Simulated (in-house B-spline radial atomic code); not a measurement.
Inner levels of einsteinium as electrons are removed. A shift is the extra binding of the orbital against the neutral atom ([Rn] 5f11 7s2). Computed with an all-electron radial atomic-structure program (B-spline basis): non-relativistic Hartree-Fock, average of the configuration, point nuclei.

This level leaves out relativity, spin-orbit splitting included, which matters for heavy ions.

| ion | configuration | shift of 3s (eV) | shift of 3p (eV) | shift of 3d (eV) | radius of 3s (bohr) | radius of 3p (bohr) | radius of 3d (bohr) | Σ<r²> (bohr²) | change of density at nucleus (bohr⁻³) |
| --- | --- | --- | --- | --- | --- | --- | --- | --- | --- |
| Es53+ | [Kr] 4d10 | 2579.77 | 2587.49 | 2607.82 | 0.15568 | 0.14735 | 0.12725 | 2.2222 | -21.216 |
| Es54+ | [Kr] 4d9 | 2674.06 | 2682.73 | 2705.11 | 0.15553 | 0.1472 | 0.12725 | 2.1099 | 79.898 |
| Es55+ | [Kr] 4d8 | 2769.12 | 2778.78 | 2803.28 | 0.15539 | 0.14705 | 0.12712 | 1.9997 | 182.59 |
| Es56+ | [Kr] 4d7 | ? | ? | ? | ? | ? | ? | ? | ? |
| Es57+ | [Kr] 4d6 | 2961.58 | 2973.28 | 3002.2 | 0.15509 | 0.14673 | 0.12685 | 1.7854 | 392.71 |
| Es58+ | [Kr] 4d5 | 3058.97 | 3071.73 | 3102.94 | 0.15494 | 0.14657 | 0.12671 | 1.6812 | 500.15 |
| Es59+ | [Kr] 4d4 | 3157.12 | 3170.97 | 3204.54 | 0.15479 | 0.1464 | 0.12656 | 1.579 | 609.17 |
| Es60+ | [Kr] 4d3 | ? | ? | ? | ? | ? | ? | ? | ? |
| Es61+ | [Kr] 4d2 | 3355.73 | 3371.84 | 3410.31 | 0.15447 | 0.14607 | 0.12627 | 1.3799 | 831.95 |
| Es62+ | [Kr] 4d1 | 3456.17 | 3473.46 | 3514.47 | 0.15431 | 0.1459 | 0.12612 | 1.2831 | 945.74 |
| Es63+ | [Ar] 3d10 4s2 4p6 | ? | ? | ? | ? | ? | ? | ? | ? |
| Es64+ | [Ar] 3d10 4s2 4p5 | 3654.78 | 3673.73 | 3720.71 | 0.15401 | 0.14572 | 0.12584 | 1.0867 | 1182.21 |
| Es65+ | [Ar] 3d10 4s2 4p4 | 3752.78 | 3772.19 | 3822.59 | 0.15386 | 0.1456 | 0.12571 | 0.98685 | 1304.74 |
| Es66+ | [Ar] 3d10 4s2 4p3 | 3851.36 | 3871.25 | 3925.12 | 0.15372 | 0.14547 | 0.12557 | 0.88835 | 1428.71 |
| Es67+ | [Ar] 3d10 4s2 4p2 | 3950.52 | 3970.91 | 4028.3 | 0.15358 | 0.14533 | 0.12544 | 0.79121 | 1554.08 |
| Es68+ | [Ar] 3d10 4s2 4p1 | 4050.26 | 4071.15 | 4132.12 | 0.15343 | 0.1452 | 0.1253 | 0.6954 | 1680.87 |
| Es69+ | [Ar] 3d10 4s2 | 4150.58 | 4171.99 | 4236.58 | 0.15329 | 0.14507 | 0.12517 | 0.6009 | 1809.08 |

Fill in the row of Es56+.

shift of 3s (eV): 2864.97; shift of 3p (eV): 2875.63; shift of 3d (eV): 2902.31; radius of 3s (bohr): 0.15524; radius of 3p (bohr): 0.14689; radius of 3d (bohr): 0.12699; Σ<r²> (bohr²): 1.8916; change of density at nucleus (bohr⁻³): 286.85.

Fill in the row of Es60+.

shift of 3s (eV): 3256.04; shift of 3p (eV): 3271.01; shift of 3d (eV): 3307; radius of 3s (bohr): 0.15463; radius of 3p (bohr): 0.14624; radius of 3d (bohr): 0.12642; Σ<r²> (bohr²): 1.4785; change of density at nucleus (bohr⁻³): 719.76.

Fill in the row of Es63+.

shift of 3s (eV): 3557.37; shift of 3p (eV): 3575.86; shift of 3d (eV): 3619.47; radius of 3s (bohr): 0.15414; radius of 3p (bohr): 0.14572; radius of 3d (bohr): 0.12597; Σ<r²> (bohr²): 1.188; change of density at nucleus (bohr⁻³): 1061.1.

Run times: 18 timed runs behind this took 0.04 to 0.12 s of wall time each (median 0.06 s), on one thread (processor not recorded).
